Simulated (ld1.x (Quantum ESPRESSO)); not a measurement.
# As: PAW pseudisation with revPBE, scalar-relativistic reference atom.

As (Z = 33), PAW, made with ld1.x (Quantum ESPRESSO) 7.5 (revPBE, scalar-relativistic). Core [Ne] 3s2, reference 3p6 3d10 4s2 4p3. Waves: 4s (bound): rcut 1.25, rcutus 1.45 bohr; 4s channel at -0.45 Ry: rcut 1.25, rcutus 1.45 bohr; 3p (bound): rcut 0.85, rcutus 1.00 bohr; 4p (bound): rcut 0.85, rcutus 1.00 bohr; 3d (bound): rcut 1.00, rcutus 1.15 bohr; 3d channel at -1.45 Ry: rcut 1.00, rcutus 1.15 bohr. Local part: all-electron potential smoothed inside 1.30 bohr (lloc = -1). Core correction: Bessel-smoothed model core inside 0.80 bohr. Augmentation charge: PSQ, inside the norm-conserving radii.

All-electron outer shells of the reference configuration (revPBE, scalar-relativistic, ld1.x):

```json
{"shell": "2p", "level (eV)": "-1303.53", "outermost node (bohr)": "–", "outermost maximum (bohr)": "0.14"}
{"shell": "3s", "level (eV)": "-190.37", "outermost node (bohr)": "0.25", "outermost maximum (bohr)": "0.52"}
{"shell": "3p", "level (eV)": "-133.68", "outermost node (bohr)": "0.22", "outermost maximum (bohr)": "0.52"}
{"shell": "3d", "level (eV)": "-40.59", "outermost node (bohr)": "–", "outermost maximum (bohr)": "0.48"}
{"shell": "4s", "level (eV)": "-14.43", "outermost node (bohr)": "0.73", "outermost maximum (bohr)": "1.61"}
{"shell": "4p", "level (eV)": "-5.15", "outermost node (bohr)": "0.78", "outermost maximum (bohr)": "2.00"}
```

What the tests gave:

- Cutoffs needed: 140 Ry and 230 Ry (the cutoffs (Ry, on a coarse ladder) from which the occupation-weighted sum of valence levels, in a spherical-Bessel basis at the reference potential, stays within 10 and 1 mRy of its value at 400 Ry)
- Ghost test: ghost state, extra bound levels that the all-electron valence spectrum of the same l lacks: s at -36.4 eV; a true bound ghost makes a file unfit for plane-wave use (spherical-Bessel basis up to 400 Ry, 20 bohr box)
- Configuration tests: test run stopped at test 2 of 7 (negative rho)
- Lowest eigenvalue of the overlap operator: 0.13 (p channel)
- Density cutoff estimated by the generator: 471 Ry

Generation and tests took about 1.4 s on one core of a shared server CPU.
